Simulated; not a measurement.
SiH2Me(NHEt) (C₃H₁₁NSi). The state is a singlet with charge 0. Geometry r2SCAN-D4/def2-SVP, basis def2-TZVP.

```xyz
16

C    -1.8209    1.3867   -1.6082
C     0.7231   -0.3598    1.4265
C     1.9766   -1.1107    0.9816
N     0.1150    0.4701    0.3983
Si   -1.0420   -0.0965   -0.7678
H    -0.4947   -1.0016   -1.8417
H    -2.0510   -0.9042   -0.0121
H    -2.5826    1.0685   -2.3380
H    -1.0651    1.9720   -2.1582
H    -2.3006    2.0527   -0.8736
H     0.7074    1.2501    0.1209
H     0.9618    0.2635    2.3096
H    -0.0374   -1.0836    1.7715
H     1.7549   -1.7872    0.1399
H     2.3971   -1.7125    1.8042
H     2.7584   -0.4075    0.6472
```

| run | HOMO (eV) | LUMO (eV) |
| --- | --- | --- |
| A | -5.54 | 0.53 |
| B | -6.62 | 0.85 |
| C | -7.91 | 1.57 |
| D | -5.39 | -0.22 |
| E | -5.27 | 0.03 |

Problem. The runs used BHLYP, LDA (SPW92), PBE, PBE0, r2SCAN. Estimate which is which.

Solution. A r2SCAN (0 % exact exchange); B PBE0 (25 % exact exchange); C BHLYP (50 % exact exchange); D LDA (SPW92) (0 % exact exchange); E PBE (0 % exact exchange). Exact exchange lowers occupied and raises empty levels; among semilocal functionals meta-GGAs tend to open the gap a little, and such runs are hard to tell apart. The gap grows from 5.17 eV (LDA (SPW92)) to 9.48 eV (BHLYP).

Time and hardware: 5 timed runs behind this (inputs of 16 atoms) took 1.1 to 2.7 s of wall time each (median 2.3 s), on 4 threads of Intel Xeon at 2.8 GHz. Among them: r2SCAN-D4/def2-TZVP single point, 2.7 s. Launch command: `dft run in.yaml --threads 4 --pin off --events-out ev --progress --plain --max-ram 4787MiB`. The hosts were shared, so the times are rough. The program was a development build.
